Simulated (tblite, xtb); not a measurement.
C6H18Al2, singlet, at a GFN2-xTB geometry (such geometries of metal compounds can be far from the true shape). Base run: GFN1-xTB run with xtb 6.7.1.

Here is a job for xtb.
```
$ xtb mol.xyz --gfn 1 --json

# file mol.xyz
26

Al     1.30599286    -0.08017043     0.01531952
Al    -1.30736657     0.08023569     0.00588035
C      0.00057268     1.71120232    -0.42557750
H      0.86744926     2.19976684     0.04693203
H     -0.82879450     2.41348977    -0.24263671
H      0.18047921     1.76550910    -1.50893771
C      1.89649840     0.01391851     1.91168288
H      1.99810478    -0.96473637     2.39113939
H      1.23044911     0.59948281     2.55325096
H      2.88311713     0.48529869     1.98551552
C      2.64066906    -0.01671190    -1.46120642
H      3.37124156    -0.82816706    -1.36730248
H      3.23062863     0.90714505    -1.45569230
H      2.22105639    -0.10462188    -2.46943529
C      0.00123207    -1.70726679    -0.44013061
H     -0.86805000    -2.19964010     0.02397886
H      0.82957574    -2.41122777    -0.25911420
H     -0.17327223    -1.75234429    -1.52479733
C     -1.90585777    -0.03170777     1.89851792
H     -2.87645765    -0.53576786     1.96889671
H     -2.04230282     0.94360784     2.37617745
H     -1.22317578    -0.59380582     2.54360432
C     -2.63190575     0.03050754    -1.48011790
H     -3.22091924    -0.89390715    -1.48852803
H     -2.20460380     0.12908879    -2.48414934
H     -3.36391944     0.84032987    -1.38351006
```

Programs used: tblite, xtb; a row that names a program was run with it.

The base run was repeated with changes; each row names its change, and settings that it needs were set with it.

```tsv
change	ΔE vs base (kcal/mol)	HOMO-LUMO gap (eV)	dipole (D)	G_solv (kcal/mol)	SCF cycles
base	0.000	5.28	0.36	-	8
program = tblite; method = gfn1; option = --grad	0.000	-	-	-	-
program = tblite; method = gfn1; option = --spin-polarized	0.000	-	-	-	-
gbsa = toluene	-8.00	5.28	0.39	-8.01	8
acc = 30	0.000	5.28	0.36	-	6
etemp = 10000	-11.23	5.31	0.37	-	8
alpb = dmf	-7.01	5.28	0.38	-7.03	8
alpb = ether	-5.91	5.28	0.37	-5.93	8
gbsa = chcl3	-7.22	5.28	0.39	-7.23	8
alpb = acetonitrile	-5.33	5.28	0.38	-5.34	8
```

ALPB and GBSA are two models with their own fitted parameters for each solvent, which aren't always the measured dielectric constant.
